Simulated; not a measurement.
`B[SiH](F)[S][InH2]` + NH₃ → `B[SiH](N)F` + `[SH][InH2]` at 298.15 K and 1 bar (ligand exchange at the Si–S bond).

Program: an electronic-structure code. Geometries: PBE0-D4/def2-TZVP. ΔE: electronic, gas phase. CCSD(T)/CBS is the MP2 limit (def2-TZVPP, def2-QZVPP) plus CCSD(T) − MP2 in def2-TZVPP, frozen cores. This one scheme is used for every species. Elements past krypton have def2 core potentials. For In outer-core shells are correlated without core-valence functions, which leaves a few kJ/mol of doubt a bond. One conformer a species, not always the lowest. Close contacts that the SMILES don't draw, and that count in the energies: S···B 2.09 Å in `B[SiH](F)[S][InH2]`.

| species | CCSD(T)/CBS energy (Eh) | H − E (kJ/mol) | S (J/(mol·K)) |
| --- | --- | --- | --- |
| `B[SiH](F)[S][InH2]` | -1004.34611 | 150.2 | 379.2 |
| NH₃ | -56.50880 | 100.5 | 192.4 |
| `B[SiH](N)F` | -471.43743 | 172.1 | 322.7 |
| `[SH][InH2]` | -589.39884 | 69.4 | 290.3 |

H − E and S are ideal-gas, rigid-rotor, harmonic terms from PBE0-D4/def2-TZVP, for one conformer and one mirror image of each species. 1 Eh = 2625.50 kJ/mol, R = 8.31446 J/(mol·K).

Q: By hand: ΔE, ΔH, ΔS and ΔG.

A: ΔE = (-471.43743) + (-589.39884) − (-1004.34611) − (-56.50880) = 0.01864 Eh = 48.9 kJ/mol. Δ(H − E) = 172.1 + 69.4 − 150.2 − 100.5 = -9.2, so ΔH = 39.7 kJ/mol. ΔS = 322.7 + 290.3 − 379.2 − 192.4 = 41.4 J/(mol·K). ΔG = 39.7 − 298.15 × (41.4)/1000 = 27.4 kJ/mol.

Q: By hand: the equilibrium constant, and the temperature at which ΔG would vanish if ΔH and ΔS stayed fixed.

A: log₁₀ K = −ΔG/(RT ln 10) = -4.8. ΔG = 0 at ΔH/ΔS = 959 K.

ΔH outweighs TΔS. A doubt of 5 kJ/mol in ΔE shifts log₁₀ K by 0.9 here. Other conformers and mirror images would add mixing entropy, several J/(mol·K) or more a flexible species. These are equilibria of isolated gas molecules and say nothing of rates. Largest T1 diagnostic: 0.015 (customary marks: 0.02 for closed shells, 0.045 for open ones).

Wall times of runs on species here (4 to 10 atoms): PBE0-D4/def2-TZVPP single point (4 runs), 0.46 to 4.8 s each; MP2/def2-QZVPP single point (2 runs), 16 to 28 s each; PBE0-D4/def2-TZVP relaxation (4 runs), 2.4 s to 1.7 min each; PBE0-D4/def2-TZVP vibrational analysis (4 runs), 7.5 s to 3.6 min each. They ran on 2 to 4 threads of various AMD EPYC and Intel Xeon processors (where recorded). Some hosts were shared, so the times are rough. The program was a development build.
